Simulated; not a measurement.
The first iterations of a band of CH$_{2}$O$_{3}$Si (7 atoms, charge 0, multiplicity 1).

These are results of an electronic-structure code, RKS B3LYP-D4/cc-pVDZ, not measurements.

| Quantity | Value |
| --- | --- |
| movable images | 5 |
| climbing image | yes |
| spring | 5.0 eV/Å² |
| optimiser | quadratic models (default) |
| start path | IDPP |
| force threshold | 0.03 eV/Å |
| iteration limit | 60 |
| end points | relaxed |

Image 0:

```xyz
7
Properties=species:S:1:pos:R:3
O -1.435 -1.409 0.753
Si -0.210 -1.689 -0.358
C 0.360 0.260 -0.218
O -0.241 1.022 0.523
O 1.406 0.664 -0.963
H -1.423 -0.465 1.040
H 1.543 1.617 -0.777
```

Image 6:

```xyz
7
Properties=species:S:1:pos:R:3
O -1.333 -1.451 0.654
Si -0.054 -1.476 -0.420
C 0.273 0.518 -0.064
O -0.464 1.076 0.726
O 1.257 1.230 -0.662
H -1.427 -0.536 1.023
H 1.748 0.640 -1.257
```

| iteration | highest image above the first end (eV) | largest band force component (eV/Å) |
| --- | --- | --- |
| 1 | 0.825 | 1.946 |
| 2 | 0.771 | 0.733 |
| 3 | 0.696 | 0.719 |

Q: Does the band converge within its limit, and where does its top end?

A: It converged. It ended after 9 iterations with the highest image 0.644 eV above the first end. A vibrational analysis at the climbing image gives one clearly imaginary mode, 653i cm⁻¹: a first-order saddle point.

The run took 3.4 min on 1 thread of Intel(R) Xeon(R) Processor @ 2.70GHz, with other jobs on the host, peak memory 0.17 GiB.
